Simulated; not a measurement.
cis-MoO2(hfac)2 (C10H2F12MoO6) was relaxed with r2SCAN-D4 (def2-SVP) in these states: charge +1 doublet, neutral singlet. The geometries follow in no particular order.

In the def2 sets Mo takes a core potential; there is no spin–orbit coupling. Single mean-field runs in def2-SVP are fitted with def2-universal-jkfit.

A:

```xyz
31

Mo    0.809    1.688    1.005
O    -0.053    2.883    1.800
O     2.419    2.117    1.143
O    -1.061    0.643    0.322
C    -1.581    0.466   -0.800
C    -2.631   -0.662   -0.867
F    -3.705   -0.308   -0.180
F    -2.090   -1.753   -0.310
F    -2.966   -0.930   -2.123
C    -1.225    1.199   -1.965
C    -0.178    2.152   -1.913
C     0.138    3.036   -3.141
F    -0.010    4.306   -2.797
F    -0.684    2.743   -4.144
F     1.391    2.810   -3.512
O     0.570    2.368   -0.921
H    -1.751    1.030   -2.906
O     0.709    0.294    2.497
C     0.762   -0.964    2.619
C     0.639   -1.452    4.080
F    -0.525   -1.041    4.565
F     1.631   -0.932    4.786
F     0.699   -2.779    4.130
C     0.910   -1.889    1.563
C     1.119   -1.425    0.239
C     1.144   -2.407   -0.950
F     2.350   -2.416   -1.494
F     0.258   -1.966   -1.854
F     0.811   -3.633   -0.570
O     1.248   -0.219   -0.073
H     0.855   -2.958    1.772
```

B:

```xyz
31

Mo    1.023   -1.466    1.271
O     0.323   -2.698    2.177
O     2.678   -1.598    1.542
O    -0.989   -0.749    0.567
C    -1.541    0.359    0.751
C    -2.709    0.647   -0.204
F    -3.649   -0.290   -0.083
F    -2.248    0.624   -1.464
F    -3.264    1.841    0.019
C    -1.164    1.325    1.707
C    -0.087    1.088    2.546
C     0.273    2.086    3.652
F     0.210    1.484    4.840
F    -0.561    3.132    3.660
F     1.514    2.536    3.466
O     0.707    0.086    2.524
H    -1.733    2.248    1.807
O     0.910   -2.404   -0.515
C     0.753   -2.034   -1.728
C     0.536   -3.221   -2.673
F    -0.547   -3.902   -2.300
F     1.592   -4.034   -2.622
F     0.370   -2.817   -3.938
C     0.760   -0.737   -2.219
C     1.049    0.342   -1.357
C     0.996    1.780   -1.894
F     2.146    2.410   -1.658
F     0.015    2.437   -1.253
F     0.744    1.824   -3.205
O     1.324    0.259   -0.139
H     0.567   -0.559   -3.275
```

Question: Judge from the bond lengths which geometry belongs to which state (an estimate).

Answer: A is the charge +1 doublet (Mo1–O16 2.057 Å, C10–C11 1.417 Å, C19–C24 1.412 Å); B is the neutral singlet (Mo1–O16 2.019 Å, C10–C11 1.386 Å, C19–C24 1.386 Å).

The restricted singlet is unstable towards broken spin symmetry in Hartree–Fock (as tested in another run); at r2SCAN-D4/def2-SVP this wasn't settled. The name describes the singlet; other states may take another shape.

Run times: of two timed runs behind this (r2SCAN-D4/def2-SVP relaxation; inputs of 31 atoms), the shorter took 57 s of wall time and the longer 2.9 min, on one NVIDIA H100 GPU, with 2 threads of AMD EPYC 7R13. Launch command: `dft run in.yaml --threads 2 --pin off --events-out ev --progress --plain --max-ram 32768MiB --backend cuda --devices 0, --max-vram 18GiB`. The hosts and some GPUs were shared, and the program was a development build.
